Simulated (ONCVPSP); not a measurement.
**copper ONCV: all-electron and pseudo phase curves**

ONCVPSP 4.0.1 input, shortened (lines: element, Z, core and valence counts, functional; n l f; lmax; l rc ep ncon nbas qcut; lloc lpopt rc5 dvloc0; l nproj debl; icmod fcfact rcfact), PBE, scalar-relativistic:

```
  Cu 29.00    5    3        4      upf
    1    0    2.00
    2    0    2.00
    2    1    6.00
    3    0    2.00
    3    1    6.00
    3    2   10.00
    4    0    0.75
    4    1    0.25
    2
    0    2.20    0.00    3    7    2.90
    1    3.50    0.00    4    9    2.20
    2    1.30    0.00    4    9   10.60
    2    5    1.30    0.00
    0    1    2.70
    1    2    2.50
    2    0    1.50
    1    0.60    0.00
```

The phase is arctan(r·R′/R) of the radial function R(r), unwrapped; energies in Ha, scanned from -2 to 5 Ha. A pole is an energy at which the radial function vanishes at the test radius. The pseudo phase is shifted by a multiple of π to meet the all-electron one at the reference energy, and phase errors are pseudo minus all-electron; the curves can meet again beyond the range given. Levels narrower than the energy grid can be missing from the lists of poles.

| channel | radius (bohr) | reference energy (Ha) | poles, all-electron | poles, pseudo | unbroken range about the reference energy with phases within 0.05 rad | phase error 1 Ha above the reference energy (rad) |
| --- | --- | --- | --- | --- | --- | --- |
| s | 2.24 | -0.19 | 1.21 | 0.99, 3.09 | below 1.0 | -0.030 |
| p | 3.54 | -0.04 | 0.37, 2.23 | 0.36, 1.18, 2.23, 4.85 | below 0.8 | -0.352 |
| d | 1.32 | -0.21 | 0.59 | 0.72 | -0.7 to 0.9 | +0.042 |

Note: ghosts flagged at negative energy: s at -186.3 eV; GHOST(+) flagged for p at 31.2 eV, p at 34.0 eV. A true bound ghost makes a file unfit for plane-wave use.

Phases in the s channel:

```json
{"E (Ha)": "-1.98", "all-electron": "1.224", "pseudo": "1.219"}
{"E (Ha)": "-1.62", "all-electron": "1.154", "pseudo": "1.148"}
{"E (Ha)": "-1.26", "all-electron": "1.034", "pseudo": "1.026"}
{"E (Ha)": "-0.90", "all-electron": "0.782", "pseudo": "0.771"}
{"E (Ha)": "-0.54", "all-electron": "0.139", "pseudo": "0.130"}
{"E (Ha)": "-0.18", "all-electron": "-0.785", "pseudo": "-0.785"}
{"E (Ha)": "0.18", "all-electron": "-1.217", "pseudo": "-1.222"}
{"E (Ha)": "0.54", "all-electron": "-1.402", "pseudo": "-1.418"}
{"E (Ha)": "0.90", "all-electron": "-1.507", "pseudo": "-1.543"}
{"E (Ha)": "1.26", "all-electron": "-1.580", "pseudo": "-1.667"}
{"E (Ha)": "1.62", "all-electron": "-1.644", "pseudo": "-1.958"}
{"E (Ha)": "1.98", "all-electron": "-1.711", "pseudo": "-4.040"}
{"E (Ha)": "2.34", "all-electron": "-1.797", "pseudo": "-4.532"}
{"E (Ha)": "2.70", "all-electron": "-1.942", "pseudo": "-4.646"}
{"E (Ha)": "3.06", "all-electron": "-2.281", "pseudo": "-4.708"}
{"E (Ha)": "3.42", "all-electron": "-3.261", "pseudo": "-4.757"}
{"E (Ha)": "3.78", "all-electron": "-4.095", "pseudo": "-4.805"}
{"E (Ha)": "4.14", "all-electron": "-4.370", "pseudo": "-4.862"}
{"E (Ha)": "4.50", "all-electron": "-4.490", "pseudo": "-4.942"}
{"E (Ha)": "4.86", "all-electron": "-4.558", "pseudo": "-5.088"}
```

The ONCVPSP run behind this took 4.8 s on one thread (processor not recorded).
